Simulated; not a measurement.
The numbers below are computed, except where a source is named.
Isoelectronic series with 11 electrons, all held in the configuration [Ne] 3s1, which need not be the ground one along the series. Code: a radial shooting solver on a logarithmic mesh with Libxc functionals. Model: scalar-relativistic Kohn-Sham, PBE, spin-polarised, spherical densities, finite nucleus; open shells are filled with parallel spins first (spin-orbit coupling, left out, can overturn this in heavy ions); Fermi nuclear charge, rms radius of each element as measured or else 0.836 A^(1/3) + 0.57 fm. Total energies (hartree) and orbital eigenvalues (eV) (* marks an orbital that is empty in some or all of the ions):

ion,E (hartree),3s down*,3s up,2p down
Ds99+,-28562.8846,-19338.92,-19376.57,-39064.97
Rg100+,-29228.4773,-19828.65,-19866.67,-39895.30
Cn101+,-29907.2888,-20329.34,-20367.73,-40736.41
Fl103+,-31307.9607,-21366.22,-21405.36,-42451.25
Mc104+,-32031.3041,-21903.62,-21943.14,-43325.14
Lv105+,-32769.5782,-22453.54,-22493.43,-44210.18
Ts106+,-33524.5834,-23017.30,-23057.57,-45106.42
Og107+,-34296.4221,-23595.09,-23635.74,-46013.97

Timing: 8 timed runs behind this took 0.14 s of wall time each, on one thread (processor not recorded).
